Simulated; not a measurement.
The numbers below are computed, except where a source is named.
All-electron atom: the francium ion Fr9+ in [Xe] 4f14 5d10 (the NIST ground configuration). Code: a radial shooting solver on a logarithmic mesh with Libxc functionals. Model: Dirac Kohn-Sham, LB94 model potential, spin-unpolarised, spherical densities, finite nucleus; Fermi nuclear charge, rms radius 5.6951 fm.

Spin-orbit splittings of the eigenvalues, e(l+1/2) - e(l-1/2), with zeta = 2 splitting/(2l+1) and mean radii in bohr:

| shell | occ. | splitting (eV) | zeta (eV) | <r> j=l-1/2 | <r> j=l+1/2 |
|---|---|---|---|---|---|
| 2p | 6 | 2930 | 1954 | 0.04999 | 0.05956 |
| 3p | 6 | 664.3 | 442.9 | 0.1503 | 0.1676 |
| 3d | 10 | 138.7 | 55.47 | 0.1450 | 0.1501 |
| 4p | 6 | 167.0 | 111.4 | 0.3494 | 0.3849 |
| 4d | 10 | 31.20 | 12.48 | 0.3845 | 0.3955 |
| 4f | 14 | 7.742 | 2.212 | 0.3922 | 0.3979 |
| 5p | 6 | 37.18 | 24.78 | 0.7814 | 0.8633 |
| 5d | 10 | ? | ? | 0.9860 | 1.014 |

Estimate the 5d splitting.

Answer. 5.334 eV (zeta = 2.134 eV).

Run time: the calculation behind this took 0.24 s of wall time on one thread (processor not recorded).
